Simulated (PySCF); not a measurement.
# Dipole moment and polarisability of (MeGaS)3 ring

(MeGaS)3 ring, C3H9Ga3S3.
Geometry (PBE0-D3(BJ)/def2-SVP, Å), atoms numbered from 1 in this order:
```xyz
18
C3H9Ga3S3 angstrom
Ga    -1.436    0.127   -1.546
C     -2.787    0.228   -2.958
S     -1.134    1.960   -0.356
Ga     0.312    1.653    1.287
C      0.488    3.119    2.572
S      1.597   -0.105    1.654
Ga     1.173   -1.744    0.235
C      2.265   -3.359    0.409
S     -0.374   -1.797   -1.338
H     -3.309   -0.733   -3.064
H     -3.514    1.024   -2.745
H     -2.291    0.456   -3.915
H     -0.333    3.055    3.303
H      0.417    4.092    2.065
H      1.442    3.052    3.113
H      3.329   -3.091    0.488
H      1.982   -3.898    1.326
H      2.117   -4.023   -0.454
```

Level: CAM-B3LYP/def2-SVPD (PySCF), static field, nuclei fixed, core orbitals frozen in the response. The polarisability tensor in these axes (au):

```
x   172.35 -25.23  42.47
y   -25.23 206.32  22.16
z    42.47  22.16 181.95
```

Task: Give the principal values, the mean and the anisotropy Δα = √{½[(α1 − α2)² + (α2 − α3)² + (α1 − α3)²]}.

Result: Principal values 121.17, 219.41 and 220.04 au; mean 186.87 au = 27.69 Å³ = 30.81 × 10⁻⁴⁰ C²·m²/J; Δα = 98.55 au (53 % of the mean).

Task: What is the dipole moment?

Result: 0.06 D at this geometry.

Task: What would n − 1 = 2πNα be for an ideal gas of these molecules at 350 K and 1 atm, electronic part alone?

Result: N = p/kT = 2.0968 × 10¹⁹ cm⁻³, so n − 1 = 2π × N × 27.69 × 10⁻²⁴ cm³ = 3648 × 10⁻⁶ at long wavelengths.

Task: Sum over states: ᾱ = Σ f/ω², ω in Eh. What share falls to these 15 lowest TDDFT singlets (eV, f)? 5.40, 0.0000; 5.59, 0.0033; 5.70, 0.0046; 5.74, 0.0221; 5.76, 0.0148; 5.78, 0.0149; 5.80, 0.0152; 5.83, 0.0073; 5.83, 0.0067; 6.11, 0.0012; 6.12, 0.0003; 6.14, 0.0017; 6.18, 0.0013; 6.26, 0.3036; 6.29, 0.3097.

Result: They add up to 13.59 au, 7.3 % of the 186.87 au; the largest single term is 5.80 au, from the state at 6.29 eV. Terms in order: 0.00, 0.08, 0.10, 0.50, 0.33, 0.33, 0.34, 0.16, 0.15, 0.02, 0.01, 0.03, 0.03, 5.73, 5.80 au. Higher excitations give the rest. The strengths listed sum to 0.707.

Task: Find the Langevin capture rate constant for O2+ (31.990 u) meeting this molecule (347.763 u), k = 2.342 × 10⁻⁹ cm³/s × √(α in Å³ / reduced mass in u).

Result: The reduced mass is 29.30 u, so k = 2.28 × 10⁻⁹ cm³/s.

Task: Give the eigenvalues of the traceless quadrupole moment Θ = ½Σq(3rr − r²1), origin at the centre of nuclear charge.

Result: -2.72, -2.40, 5.12 D·Å. The values depend on the origin, since the dipole doesn't vanish. The electronic extent ⟨r²⟩ about the same centre is 4365 bohr², a root-mean-square distance of 2.70 Å for the 168 electrons.

Task: Molar refractivity from α?

Result: Lorentz–Lorenz: R = (4π/3)N_A α = 2.5225 cm³/(mol·Å³) × 27.69 Å³ = 69.9 cm³/mol, in the limit of long wavelengths.

One conformer (not necessarily the lowest) at the PBE0-D3(BJ)/def2-SVP geometry, without solvent, vibrations or thermal averaging. The calculation is non-relativistic, for gallium too.

The run behind these numbers computed excited states as well. Time: 1.9 min wall, 4.1 min CPU (grids of density and orbitals included); peak memory 2.8 GiB. Hardware: AMD EPYC 9R45, 2 threads, on a shared host.
